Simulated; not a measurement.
The cluster SiC₃, 4 atoms. Hardware: 4 threads of Arm Neoverse V2 on a shared host.

Correlated methods freeze 8 core orbitals.

(1) How many basis functions does each of these runs have, and roughly what does it cost? LC-ωPBE (ω = 0.10 bohr⁻¹)/def2-TZVP, charge -1 doublet at the geometry of the charge 0 singlet, energy, from earlier orbitals; BHLYP-D4/def2-TZVP, charge 0 triplet, energy, from earlier orbitals; PBE0-D4/def2-TZVP, charge 1 doublet at the geometry of the charge 0 singlet, energy, from earlier orbitals; LC-ωPBE (ω = 0.20 bohr⁻¹)/def2-TZVP, charge 1 doublet at the geometry of the charge 0 singlet, energy, from earlier orbitals; B3LYP-D4/def2-TZVP, charge 0 quintet, energy, from earlier orbitals; LC-ωPBE (ω = 0.10 bohr⁻¹)/def2-TZVP, charge 1 doublet at the geometry of the charge 0 singlet, energy, from earlier orbitals; LC-ωPBE (ω = 0.20 bohr⁻¹)/def2-TZVP, charge 0 singlet, energy, from earlier orbitals; r2SCAN-D4/def2-TZVPD, charge 0 singlet, energy, from earlier orbitals; BHLYP-D4/def2-TZVP, charge 0 quintet, energy, from earlier orbitals; LC-ωPBE (ω = 0.10 bohr⁻¹)/def2-TZVP, charge 0 singlet, energy, from earlier orbitals; CCSD(T)/def2-TZVPD, charge -1 doublet at the geometry of the charge 0 singlet, energy, from earlier orbitals; LC-ωPBE (ω = 0.30 bohr⁻¹)/def2-TZVP, charge 0 triplet, energy, from earlier orbitals.

Answers

(1) Other jobs shared the machine, so times can vary by a factor of up to 3. A dash marks memory too small to be measured apart from the calling script's.

```csv
run,functions,fitting or Cholesky vectors,wall time,peak host memory (GiB)
"LC-ωPBE (ω = 0.20 bohr⁻¹)/def2-TZVP, charge 0 singlet, energy, from earlier orbitals",130,792,0.7 s,–
"LC-ωPBE (ω = 0.10 bohr⁻¹)/def2-TZVP, charge 0 singlet, energy, from earlier orbitals",130,792,0.9 s,–
"PBE0-D4/def2-TZVP, charge 1 doublet at the geometry of the charge 0 singlet, energy, from earlier orbitals",130,808,1.3 s,–
"B3LYP-D4/def2-TZVP, charge 0 quintet, energy, from earlier orbitals",130,801,1.4 s,–
"BHLYP-D4/def2-TZVP, charge 0 triplet, energy, from earlier orbitals",130,941,1.4 s,–
"BHLYP-D4/def2-TZVP, charge 0 quintet, energy, from earlier orbitals",130,941,1.5 s,–
"r2SCAN-D4/def2-TZVPD, charge 0 singlet, energy, from earlier orbitals",154,797,1.5 s,–
"LC-ωPBE (ω = 0.20 bohr⁻¹)/def2-TZVP, charge 1 doublet at the geometry of the charge 0 singlet, energy, from earlier orbitals",130,792,1.6 s,–
"LC-ωPBE (ω = 0.30 bohr⁻¹)/def2-TZVP, charge 0 triplet, energy, from earlier orbitals",130,792,1.6 s,–
"LC-ωPBE (ω = 0.10 bohr⁻¹)/def2-TZVP, charge -1 doublet at the geometry of the charge 0 singlet, energy, from earlier orbitals",130,792,1.8 s,–
"LC-ωPBE (ω = 0.10 bohr⁻¹)/def2-TZVP, charge 1 doublet at the geometry of the charge 0 singlet, energy, from earlier orbitals",130,792,1.9 s,–
"CCSD(T)/def2-TZVPD, charge -1 doublet at the geometry of the charge 0 singlet, energy, from earlier orbitals",154,952,12 s,1.6
```
